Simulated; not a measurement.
Q: Isoelectronic series with 20 electrons, all held in the configuration [Ar] 3d2, which need not be the ground one along the series. Calculated with a radial shooting solver on a logarithmic mesh with Libxc functionals: Dirac Kohn-Sham, LDA (Slater exchange, Perdew-Wang correlation), spin-unpolarised, spherical densities, point nucleus; open shells are shared between the two j in proportion to 2j + 1. Total energies (hartree) and orbital eigenvalues (hartree):

| ion | E (hartree) | 3d5/2 | 3d3/2 |
|---|---|---|---|
| Gd44+ | -9619.5705 | -126.6799 | -128.1511 |
| Hf52+ | -12532.6217 | -173.0539 | -175.6241 |
| Hg60+ | -15923.4075 | -226.6134 | -230.8151 |
| Cm76+ | -24400.4431 | -355.4217 | -365.1414 |
| Rf84+ | -29698.8593 | -430.7385 | -444.7398 |
| Cn92+ | -35955.4002 | -513.3634 | -532.9709 |

Estimate the row of Ra68+.

A: E (hartree) -19851.1528; 3d5/2 -287.3910; 3d3/2 -293.9145.

Time and hardware: 7 timed runs behind this took 0.06 to 2.6 s of wall time each (median 0.06 s), on one thread of Arm Neoverse V2. The hosts were shared with other jobs, which can slow a run.
